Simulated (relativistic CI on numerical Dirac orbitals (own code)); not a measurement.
# Es18+: q coefficients and field-shift factors

Computed by Dirac-Coulomb-Breit CI, orbitals from a KLI potential per configuration, derivatives by finite differences, unscaled Slater integrals, QED left out (own radial code, finite nucleus).

CI space (outside the closed core [Xe] 4f14 5d10): 5f6s², 6s²6p, 5f³, 5f²6s, 5f6s6p, 6s6p², 5f²6p, 5f6p², 6p³. Double excitations out of closed p, d and f shells are left out; levels of such configurations are missing from the list, as are those of other unlisted configurations, and high levels can miss mixing partners.

With x = (α/α₀)² − 1 an excitation energy changes as ω = ω₀ + qx; K = 2q/ω₀ is the relative enhancement. Terms are leading LS components, so labels can repeat. The field-shift factor is F = δν/δ⟨r²⟩ for the transition from the lowest level.

Lowest level 5f6s² ²F°5/2.

```csv
Level,ω₀ (cm⁻¹),q (cm⁻¹),K,F (GHz/fm²)
5f6s² ²F°7/2,22560.1,18000,1.6,9.52
6s²6p ²P°1/2,52691.9,-496600,-18.8,415
5f²6s ⁴H7/2,174863.4,546000,6.24,-2160
5f²6s ⁴H9/2,181399.8,549700,6.06,-2170
5f²6s ⁴F3/2,185458.6,537000,5.79,-2160
5f²6s ⁴F5/2,190243.8,531200,5.58,-2150
5f²6s ⁴H11/2,197234.9,565300,5.73,-2160
5f²6s ⁴F9/2,201456.5,554900,5.51,-2160
5f²6s ⁴F7/2,201544.1,549200,5.45,-2150
5f²6s ²H9/2,210512.3,569300,5.41,-2190
5f²6s ⁴H13/2,210947.1,574400,5.45,-2150
5f²6s ²G7/2,211916.9,554600,5.23,-2160
5f²6s ²F5/2,213673.6,555000,5.2,-2180
```

At this charge transitions that keep the count of f electrons are usually good to a few per cent. Terms inside the open d or f shell come out 10 to 20 % too wide with unscaled integrals. Levels that differ in their count of f electrons can be misplaced by several ten thousand cm⁻¹, since the correlation energy of f electrons is missing or only estimated; rates across such gaps can be off by orders of magnitude.
